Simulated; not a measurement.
Reaction (formal exchange of groups at a C–Si bond): `CC[Si]CC` + `CCS` → `CCCCS` + `CC[SiH]`

Computed with an electronic-structure code on PBE0-D4/def2-TZVP structures; ΔE is electronic, products minus reactants. CCSD(T)/CBS adds triple-zeta CCSD(T) − MP2 to the extrapolated MP2 energy (def2 sets, frozen cores). Functionals use def2-TZVPP. One conformer a species, not always the lowest.

| level | ΔE (kJ/mol) |
| --- | --- |
| r2SCANh-D4 | 32.7 |
| BHLYP-D4 | 28.5 |
| BHLYP | 22.9 |
| CAM-B3LYP | 24.6 |

Q: What does CCSD(T)/CBS give? (Estimate.)

A: The calculation gave: +29.1 kJ/mol. The listed levels differ from it by 3.6, -0.6, -6.2, -4.5 kJ/mol.

Largest T1 diagnostic among the species: 0.012.

In def2-TZVPP, CCSD(T) changes the Hartree–Fock value by +12.5 kJ/mol (the triples alone add +2.6 kJ/mol) and MP2 changes it by +16.7 kJ/mol. The D4 term adds +5.8 kJ/mol with B3LYP and +3.1 kJ/mol with PBE0; it sums over pairs of atoms, weighted by their polarisabilities, and B3LYP, whose exchange is more repulsive, gets the larger term. Leaving LDA and LC-ωPBE aside and taking each functional with its dispersion term where it has one, the values, not all of them listed here, spread over 8.2 kJ/mol, from B97M-V to revPBE-D4.

B3LYP here is the variant with VWN-RPA as its local correlation; programs differ in this.

CCSD(T)/CBS has its own doubt, a few kJ/mol and more with outer-core shells, so smaller differences from it don't rank the levels.

Wall-clock times of runs on species here (9 to 15 atoms): LC-wPBE/def2-TZVPP single point, 1.5 s on 4 threads; CCSD(T)/def2-TZVPP single point (4 runs), 13 s to 18 min each on 2 to 4 threads. They ran on Arm Neoverse V1 or Intel Xeon Platinum 8259CL (where recorded). Some hosts were shared, and the program was a development build.
